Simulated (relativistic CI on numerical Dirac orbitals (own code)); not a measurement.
Radial Dirac CI calculation of Po+.

Command:

```sh
python run_levels.py task.json out
```

Input:

```
atom Po  Z=84  charge=1  electrons=83
nucleus A=209  rms_radius_fm=5.5628
hamiltonian dirac-coulomb  breit=on  qed=on  c_scale=1
orbitals kli  potential=per-configuration
slater_scale 1
correlation none
mixing on
grid step=0.0125 r_max=129.7
scf mixing=0.4 start=green max_iterations=150 tolerance=2e-08 node_fill=0.01
configurations
  [Xe] 4f14 5d10 6s2 6p3
  [Xe] 4f14 5d10 6s2 6p2 6d
end
```

Output:

```
SCF 1: [Xe] 4f14 5d10 6s2 6p3
 iter      energy (Ha)   residual   last orbital (Ha)
    1    -22201.419389   2.69e+00     -0.96602
    2    -22228.227787   7.88e-01     -0.60664
    3    -22230.262349   2.97e-01     -0.55686
    4    -22230.505937   1.08e-01     -0.59473
    5    -22230.524165   2.22e-02     -0.58397
    6    -22230.524451   7.31e-03     -0.57943
    7    -22230.524970   6.10e-04     -0.58106
    8    -22230.524939   1.99e-04     -0.58092
    9    -22230.524948   6.96e-05     -0.58095
   10    -22230.524951   5.53e-07     -0.58097
   11    -22230.524951   4.73e-08     -0.58097
   12    -22230.524951   2.48e-09     -0.58097
SCF 2: [Xe] 4f14 5d10 6s2 6p2 6d
 iter      energy (Ha)   residual   last orbital (Ha)
    1    -22201.557478   2.66e+00     -0.34479
    2    -22227.855370   7.88e-01     -0.24132
    3    -22229.892748   2.99e-01     -0.23128
    4    -22230.139178   9.85e-02     -0.24111
    5    -22230.151802   4.24e-02     -0.23860
    6    -22230.153584   9.73e-03     -0.23524
    7    -22230.154094   2.16e-03     -0.23573
    8    -22230.154203   3.59e-04     -0.23587
    9    -22230.154194   1.05e-05     -0.23585
   10    -22230.154194   2.63e-06     -0.23585
   11    -22230.154194   5.46e-07     -0.23585
   12    -22230.154194   3.35e-08     -0.23585
   13    -22230.154194   3.68e-09     -0.23585
orbital energies (Ha): 5s -6.7120  5p1/2 -5.0530  5p3/2 -4.0670  5d3/2 -1.7292  5d5/2 -1.6044  6s -1.0393  6p1/2 -0.6811  6p3/2 -0.5810
configuration averages (Ha): Dirac-Coulomb, Breit, QED
  6p3                         -22230.524951   26.988974   18.658795
  6p2 6d                      -22230.154194   26.988195   18.658846
levels: no., configuration, term, J, E (cm-1), weight
   1 6p3                    4S*  3/2              0.0  0.61
   2 6p3                    2D*  3/2          17512.0  0.61
   3 6p3                    2D*  5/2          23849.0  1.00
   4 6p3                    2P*  1/2          33194.3  1.00
   5 6p3                    2P*  3/2          50273.0  0.64
   6 6p2 6d                 4F   3/2          70584.8  0.51
   7 6p2 6d                 4F   5/2          73730.4  0.32
   8 6p2 6d                 4F   7/2          87772.1  0.60
   9 6p2 6d                 2P   3/2          87823.4  0.48
  10 6p2 6d                 4F   5/2          88583.3  0.49
  11 6p2 6d                 4D   1/2          89141.9  0.83
  12 6p2 6d                 2F   5/2          92160.0  0.42
  13 6p2 6d                 4D   3/2          92312.9  0.49
  14 6p2 6d                 2F   7/2          92537.8  0.42
lowest total energy -22184.986675 Ha
end: converged
```

Against the reference input this run has: node fill of the KLI weights 0.01. The reference run ends at -22184.996891 Ha with Breit and QED terms.

With so few configurations and no correlation, terms lie too far apart (by 10 to 50 % or more near neutrality), their order can be wrong, and levels of other configurations are missing.

Run time about 0.45 s of CPU on one thread of Neoverse-N1 (shared host).
